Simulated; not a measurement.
A set of 12 reactions (substitution), with CCSD(T)/CBS values in kJ/mol:

```
                                                                    reaction     ΔE
                                         `C#CCCC` + `NCN` → `C#CNCN` + `CCC`   31.1
                                         `NBOCN` + `N#CO` → `N#COCN` + `NBO`  -33.2
                   `C=C(C=N)OC` + `C[SiH](S)S` → `CS[SiH](C)S` + `C=C(O)C=N`  -68.0
      `COB(Br)OC` + `[OH][Al]([OH])[Cl]` → `C[O][Al]([OH])[Cl]` + `COB(O)Br`    9.2
                                  `FC(F)C(Cl)I` + CH₃OH → `COC(Cl)I` + `FCF`   32.2
         `O[SiH2][CH2][GeH3]` + `N[SiH3]` → `[SiH3]N[CH2][GeH3]` + `O[SiH3]`  102.4
      `FC([SiH3])[O][GaH][Br]` + `O=CO` → `O=COC(F)[SiH3]` + `[OH][GaH][Br]`    8.0
                                     `BCOCO` + `CC(O)F` → `CC(F)OCO` + `BCO`    5.9
`[CH3][GeH2][CH2]N` + `[NH2][AlH][NH2]` → `C[NH][AlH][NH2]` + `N[CH2][GeH3]`   76.3
     `C[CH](C)[Sn][F]` + `[SH][GaH][Cl]` → `C[S][GaH][Cl]` + `C[CH2][Sn][F]`   11.5
                                        `C#CCCC` + H₂Se → `C#CC[SeH]` + `CC`   15.8
             `[CH3][GeH2][CH2]N` + `N[SiH2]N` → `NCN[SiH2]N` + `[CH3][GeH3]`   34.2
```

Gas-phase electronic energies from the program, PBE0-D4/def2-TZVP geometries. CBS: MP2 limit from def2 TZ/QZ plus the TZ coupled-cluster correction, frozen cores. This one scheme is used for every species. DFT in def2-TZVPP. B3LYP here is the variant with VWN-RPA as its local correlation; programs differ in this. Elements past krypton have def2 core potentials. For Br, Ga, Ge, I, Se, Sn outer-core shells are correlated without core-valence functions, which leaves a few kJ/mol of doubt a bond. Scalar relativity is left out up to krypton. One conformer a species, not always the lowest. Close contacts that the SMILES don't draw, and that count in the energies: Ga···F 2.17 Å in `FC([SiH3])[O][GaH][Br]`; O···B 1.68 Å in `BCO`.

(1) Give the mean, mean absolute and largest difference (level minus CCSD(T)/CBS, kJ/mol) for: r2SCAN-D4, ωB97X-V, ωB97M-V, r2SCAN, B3LYP, HF/def2-TZVPP, SCS-MP2/def2-TZVPP, CCSD/def2-TZVPP, CCSD(T)/def2-TZVPP, HF/def2-QZVPP, MP2/def2-QZVPP, HF/CBS(def2), MP2/CBS(def2), CCSD/CBS(def2). (Best estimate.)

The largest T1 diagnostic in the set is 0.016, for `O=CO` (customary mark 0.02).

CCSD(T)/CBS is a level of theory with its own doubt, and the functionals carry their triple-zeta basis error, so these figures describe this set and don't rank the functionals.

## Answers

(1) Computed: 
```csv
level,mean,mean absolute,largest
r2SCAN-D4,-4.1,5.0,-13.0
ωB97X-V,-2.4,3.8,-8.7
ωB97M-V,-1.5,2.4,-6.9
r2SCAN,-4.2,5.0,-13.0
B3LYP,-5.7,7.5,-13.4
HF/def2-TZVPP,0.1,8.8,31.1
SCS-MP2/def2-TZVPP,-0.9,2.2,5.3
CCSD/def2-TZVPP,0.7,2.4,9.0
CCSD(T)/def2-TZVPP,-0.2,2.3,6.0
HF/def2-QZVPP,-0.1,9.0,31.8
MP2/def2-QZVPP,-0.4,2.5,-6.0
HF/CBS(def2),-0.1,9.1,31.9
MP2/CBS(def2),-0.2,3.0,-8.4
CCSD/CBS(def2),0.9,1.5,5.5
```

Wall-clock times of runs on species here (3 to 14 atoms): PBE0-D4/def2-TZVPP single point (46 runs), 0.45 to 10 s each on 2 to 4 threads, plus one NVIDIA H100 GPU for 3 of the runs; B97M-V/def2-TZVPP single point (40 runs), 1.3 to 19 s each on 2 to 4 threads, plus one NVIDIA H100 GPU for 2 of the runs; MP2/def2-QZVPP single point (34 runs), 4.3 to 53 s each on 2 to 4 threads, plus one NVIDIA H100 GPU for 3 of the runs; PBE0-D4/def2-TZVP vibrational analysis (40 runs), 4.5 s to 4.9 min each on 2 to 4 threads, plus one NVIDIA H100 GPU for 2 of the runs. They ran on various AMD EPYC, Arm Neoverse and Intel Xeon processors (where recorded). Some hosts and some GPUs were shared, so the times are rough. The program was a development build.
